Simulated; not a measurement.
Consider the ligand exchange at a B–N bond: `CC(C)NB(F)Cl` + H–F → `FB(F)Cl` + `CC(C)N`.

Gas-phase electronic energies from the program, PBE0-D4/def2-TZVP geometries. CCSD(T)/CBS adds triple-zeta CCSD(T) − MP2 to the extrapolated MP2 energy (def2 sets, frozen cores). This one scheme is used for every species. Functionals use def2-TZVPP. B3LYP here is the variant with VWN-RPA as its local correlation; programs differ in this. One conformer a species, not always the lowest.

Is it downhill or uphill in electronic energy at CCSD(T)/CBS, and by how much? (Estimate.)

The calculation gave: Downhill: ΔE = -0.06 eV.

What do these levels give: PBE-D4, r2SCAN-D4, ωB97M-V, B2PLYP, PBE, PBE0, B3LYP, HF/def2-TZVPP, CCSD/def2-TZVPP, CCSD(T)/def2-TZVPP, HF/CBS(def2), CCSD/CBS(def2)? (Estimate.)

The calculation gave: PBE-D4 -0.08, r2SCAN-D4 -0.16, ωB97M-V -0.13, B2PLYP -0.17, PBE -0.15, PBE0 -0.13, B3LYP -0.21, HF/def2-TZVPP -0.31, CCSD/def2-TZVPP -0.14, CCSD(T)/def2-TZVPP -0.11, HF/CBS(def2) -0.32, CCSD/CBS(def2) -0.09 eV.

Largest T1 diagnostic among the species: 0.012.

The D4 term adds +0.11 eV with B3LYP and +0.07 eV with PBE0; it sums over pairs of atoms, weighted by their polarisabilities, and B3LYP, whose exchange is more repulsive, gets the larger term. In def2-TZVPP, CCSD(T) changes the Hartree–Fock value by +0.21 eV (the triples alone add +0.03 eV) and MP2 changes it by +0.26 eV.

Wall-clock times of runs on species here (2 to 15 atoms): PBE-D4/def2-TZVPP single point (4 runs), 0.2 to 3.7 s each on 2 to 4 threads, plus one NVIDIA H100 GPU for one of the runs; PBE0-D4/def2-TZVP vibrational analysis (3 runs), 1.2 s to 1.7 min each on 2 to 4 threads. They ran on AMD EPYC 7R13 or Arm Neoverse V2 (where recorded). Some hosts and some GPUs were shared, so the times are rough. The program was a development build.
